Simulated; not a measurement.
The numbers below are computed, except where a source is named.
Tc I, 43 electrons, occupied as [Kr] 4d5 5s1.75 4f0.25 (fractional occupations, a model configuration).

Code: a radial shooting solver on a logarithmic mesh with Libxc functionals. Model: Dirac Kohn-Sham, LDA (Slater exchange, Perdew-Wang correlation), spin-unpolarised, spherical densities, finite nucleus; open shells fill j = l - 1/2 first; Fermi nuclear charge, rms radius 4.4112 fm.

Energy parts (hartree):
| part | energy |
|---|---|
| total | -4281.83920 |
| kinetic | 4446.40738 |
| electron-nucleus | -10348.95704 |
| Hartree | 1744.73421 |
| exchange-correlation | -124.02375 |

Orbitals (lengths in bohr, moments of r in powers of bohr):
orbital  occ.  eigenvalue (hartree)      <r>  small-component weight
1s1/2       2             -765.5115  0.03432                2.46e-02
2s1/2       2             -109.2663   0.1494                5.06e-03
2p1/2       2             -100.8323   0.1272                5.08e-03
2p3/2       4             -96.49378   0.1318                4.90e-03
3s1/2       2             -19.05621   0.4160                1.36e-03
3p1/2       2             -15.81205   0.4096                1.31e-03
3p3/2       4             -15.08596   0.4203                1.27e-03
3d3/2       4              -9.32314   0.3973                1.15e-03
3d5/2       6              -9.18342   0.4008                1.14e-03
4s1/2       2              -2.75032    1.057                3.23e-04
4p1/2       2              -1.79830    1.151                2.74e-04
4p3/2       4              -1.68831    1.182                2.62e-04
4d3/2       4              -0.31236    1.705                1.37e-04
4d5/2       1              -0.30174    1.727                1.34e-04
5s1/2    1.75              -0.24252    3.199                3.85e-05
4f5/2    0.25              -0.00672    39.58                1.65e-07
4f7/2       0              -0.00672    39.58                1.65e-07

The highest occupied level is 4f5/2 at -0.183 eV. Summed over all electrons, <r^2> = 465.6 bohr^2, which gives a Langevin (diamagnetic) susceptibility term of -369 x 10^-6 cm^3/mol. The electron density at the nucleus is 9.973e+04 e/bohr^3. The density falls to 0.001 e/bohr^3 at r = 4.61 bohr.

The run behind this took 0.23 s of wall time on one thread of Arm Neoverse N1. The host was shared, so the time is rough.
